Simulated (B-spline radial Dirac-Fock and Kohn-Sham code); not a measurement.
Photoemission from At⁷⁺ at 2000 eV, detector at θ = 90°, φ = 0°

System: At⁷⁺ in the configuration [Xe] 4f14 5d10. Method: Dirac-Hartree-Slater photoionisation with a Latter tail; cross sections with all multipoles, angular parameters from the dipole term and its interference with E2. Computed with a radial finite-basis atomic code. Thresholds are orbital energies of the model. For linearly polarised light dσ/dΩ = σ/(4π) [1 + β P₂(cos θ) + (δ + γ cos²θ) sin θ cos φ], with θ from the polarisation vector and φ the angle between the beam and the projection of the electron momentum on the plane normal to the polarisation. The dipole factor is 1 + βP₂ and the non-dipole term is the rest of the bracket. Open shells are filled statistically over j.

The run's input, task.json:

```json
{"items": [{
  "Z": 85,
  "q": 7,
  "cfg": [[1, 0, 2], [2, 0, 2], [2, 1, 6], [3, 0, 2], [3, 1, 6], [3, 2, 10], [4, 0, 2], [4, 1, 6], [4, 2, 10], [4, 3, 14], [5, 0, 2], [5, 1, 6], [5, 2, 10]],
  "A": 210,
  "rrms": 5.5391,
  "do": "xps",
  "hv": [80, 82.5, 102.0, 118.0, 150, 177.0, 200, 220.0, 242.0, 322.0, 344.0, 473.0, 510.0, 600, 653.0, 704.0, 741.0, 953.0, 1000, 1410.0, 1510.0, 2000, 2220.0, 2230.0, 4000, 5414.7, 6170.0, 8540.0, 12700.0]
}]}
```

Command: `python xray2_run.py task.json out`

```csv
subshell,threshold (eV),σ (kb),β,γ,δ,dipole factor,non-dipole term,dσ/dΩ (kb/sr)
4s,1112.0,18.8,1.79,0.74,0.000,0.107,0.000,0.160
4p1/2,981.3,21.5,1.44,0.53,0.016,0.280,+0.016,0.507
4p3/2,831.8,60.7,1.42,0.28,0.008,0.292,+0.008,1.45
4d3/2,617.1,81.2,1.16,-0.04,0.009,0.420,+0.009,2.77
4d5/2,589.0,117,1.27,-0.06,0.009,0.366,+0.009,3.49
4f5/2,307.6,72.1,1.06,0.27,0.094,0.470,+0.094,3.24
4f7/2,300.8,91.1,1.05,0.29,0.094,0.473,+0.094,4.11
5s,285.3,5.27,1.83,0.49,-0.001,0.087,-0.001,0.0362
5p1/2,237.6,5.48,1.64,0.29,-0.005,0.181,-0.005,0.0765
5p3/2,206.0,13.7,1.58,0.14,-0.003,0.212,-0.003,0.227
5d3/2,136.1,12.8,1.32,-0.04,0.010,0.342,+0.010,0.359
5d5/2,131.6,18.1,1.38,-0.04,0.010,0.309,+0.010,0.461
```
